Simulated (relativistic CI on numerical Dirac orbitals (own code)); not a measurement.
Radial Dirac CI calculation of Se III.

Command:

```sh
python run_levels.py task.json out
```

Input:

```
atom Se  Z=34  charge=2  electrons=32
nucleus A=80  rms_radius_fm=4.1400
hamiltonian dirac-coulomb  breit=on  qed=off  c_scale=1
orbitals kli  potential=per-configuration
slater_scale 1
correlation none
mixing on
grid step=0.0125 r_max=49.7
scf mixing=0.4 start=green max_iterations=150 tolerance=0.0001 node_fill=0.05
configurations
  [Ar] 3d10 4s2 4p2
  [Ar] 3d10 4s 4p3
  [Ar] 3d10 4s2 4p 4d
  [Ar] 3d10 4p4
  [Ar] 3d10 4s2 4p 4f
end
```

Output:

```
SCF 1: [Ar] 3d10 4s2 4p2
 iter      energy (Ha)   residual   last orbital (Ha)
    1     -2414.165084   2.18e+00     -1.90363
    2     -2426.276207   6.78e-01     -1.32315
    3     -2427.422266   1.08e-01     -1.11487
    4     -2427.478661   8.39e-02     -1.12723
    5     -2427.491541   9.17e-03     -1.10455
    6     -2427.491959   1.52e-03     -1.10992
    7     -2427.492147   5.76e-04     -1.10950
    8     -2427.492120   6.68e-05     -1.10932
SCF 2: [Ar] 3d10 4s 4p3
 iter      energy (Ha)   residual   last orbital (Ha)
    1     -2413.750307   2.18e+00     -1.90363
    2     -2425.843648   6.68e-01     -1.31337
    3     -2426.974175   1.07e-01     -1.10535
    4     -2427.027203   7.80e-02     -1.12036
    5     -2427.038269   9.88e-03     -1.09877
    6     -2427.038796   9.98e-04     -1.10441
    7     -2427.038934   5.88e-04     -1.10409
    8     -2427.038909   3.70e-05     -1.10389
SCF 3: [Ar] 3d10 4s2 4p 4d
 iter      energy (Ha)   residual   last orbital (Ha)
    1     -2413.794703   2.18e+00     -0.96058
    2     -2425.762824   6.63e-01     -0.62873
    3     -2426.866482   1.01e-01     -0.54250
    4     -2426.912695   7.79e-02     -0.54882
    5     -2426.923119   6.12e-03     -0.54062
    6     -2426.923419   4.57e-04     -0.54224
    7     -2426.923497   6.18e-04     -0.54223
    8     -2426.923465   1.04e-04     -0.54216
    9     -2426.923470   9.22e-06     -0.54217
SCF 4: [Ar] 3d10 4p4
 iter      energy (Ha)   residual   last orbital (Ha)
    1     -2413.209912   2.18e+00     -1.90363
    2     -2425.309834   6.58e-01     -1.30571
    3     -2426.428046   1.07e-01     -1.09947
    4     -2426.477206   7.16e-02     -1.11610
    5     -2426.486822   1.01e-02     -1.09544
    6     -2426.487380   6.86e-04     -1.10089
    7     -2426.487489   7.03e-04     -1.10065
    8     -2426.487461   4.08e-05     -1.10041
SCF 5: [Ar] 3d10 4s2 4p 4f
 iter      energy (Ha)   residual   last orbital (Ha)
    1     -2414.252920   2.11e+00     -0.31360
    2     -2425.502308   6.50e-01     -0.29326
    3     -2426.611921   9.36e-02     -0.28672
    4     -2426.650641   9.24e-02     -0.28612
    5     -2426.667450   2.87e-03     -0.28528
    6     -2426.667239   5.45e-04     -0.28526
    7     -2426.667298   3.16e-04     -0.28524
    8     -2426.667283   2.27e-05     -0.28521
orbital energies (Ha): 3s -8.9509  3p1/2 -6.8625  3p3/2 -6.6479  3d3/2 -3.0464  3d5/2 -3.0137  4s -1.5555  4p1/2 -1.1273  4p3/2 -1.1093
configuration averages (Ha): Dirac-Coulomb, Breit, QED
  4s2 4p2                      -2427.492120    1.169412    0.000000
  4s 4p3                       -2427.038909    1.169371    0.000000
  4s2 4p 4d                    -2426.923470    1.168896    0.000000
  4p4                          -2426.487461    1.169314    0.000000
  4s2 4p 4f                    -2426.667283    1.168960    0.000000
levels: no., configuration, term, J, E (cm-1), weight
   1 4s2 4p2                3P   0                0.0  0.97
   2 4s2 4p2                3P   1             1675.2  0.99
   3 4s2 4p2                3P   2             3869.7  0.97
   4 4s2 4p2                1D   2            15456.2  0.97
   5 4s2 4p2                1S   0            27287.4  0.94
   6 4s 4p3                 5S*  2            56705.4  1.00
   7 4s 4p3                 3D*  1            88788.9  0.82
   8 4s 4p3                 3D*  2            88927.1  0.82
   9 4s 4p3                 3D*  3            89504.8  0.83
  10 4s 4p3                 3P*  0           103906.3  0.82
  11 4s 4p3                 3P*  2           103950.3  0.76
  12 4s 4p3                 3P*  1           103994.9  0.81
  13 4s2 4p 4d              1D*  2           112860.9  0.68
  14 4s2 4p 4d              3F*  2           124173.7  0.99
lowest total energy -2426.375854 Ha
end: converged
```

Against the reference input this run has: QED terms off, SCF tolerance 0.0001. The reference run ends at -2425.589838 Ha with Breit and QED terms.

With so few configurations and no correlation, terms lie too far apart (by 10 to 50 % or more near neutrality), their order can be wrong, and levels of other configurations are missing.
